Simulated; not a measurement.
Values are calculated unless marked as measured or tabulated.
All-electron atom: neutral darmstadtium in [Rn] 5f14 6d7 7s1 7p2 (a chosen configuration; the ground configuration is not known). Code: a radial shooting solver on a logarithmic mesh with Libxc functionals. Model: scalar-relativistic Kohn-Sham, r2SCAN, spin-unpolarised, spherical densities, finite nucleus; meta-GGA in the generalised Kohn-Sham scheme; Fermi nuclear charge, rms radius 6.05 fm (estimated from 0.836 A^(1/3) + 0.57 fm).

X-ray form factor f0, the Fourier transform of the density (f0(0) = 110):

sin(theta)/lambda (1/angstrom),f0 (electrons)
0.05,108.290
0.1,104.220
0.15,99.287
0.2,94.161
0.25,89.090
0.3,84.210
0.4,75.299
0.5,67.645
0.6,61.164
0.8,51.017
1,43.613
1.25,36.913
1.5,31.892
2,24.089

Time and hardware: the calculation behind this took 0.23 s of wall time on one thread of Arm Neoverse N1. The host was shared, so the time is rough.
